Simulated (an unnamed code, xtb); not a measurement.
Molecule: SbCl, net charge 0, triplet state. SMILES: [Cl][Sb]

Atoms: Sb1, Cl2. Bonds: Sb1-Cl2.

Optimised bond lengths (Å) and angles (degrees) at several levels: GFN2-xTB with xtb; HF/def2-TZVP with the unnamed code; MP2/def2-TZVP with the unnamed code.

```json
[
 {"coordinate": "Sb1-Cl2", "GFN2-xTB": "2.387", "HF/def2-TZVP": "___", "MP2/def2-TZVP": "2.351"}
]
```

Problem. Complete the blanks.

Solution. 
- Sb1-Cl2, HF/def2-TZVP: 2.352
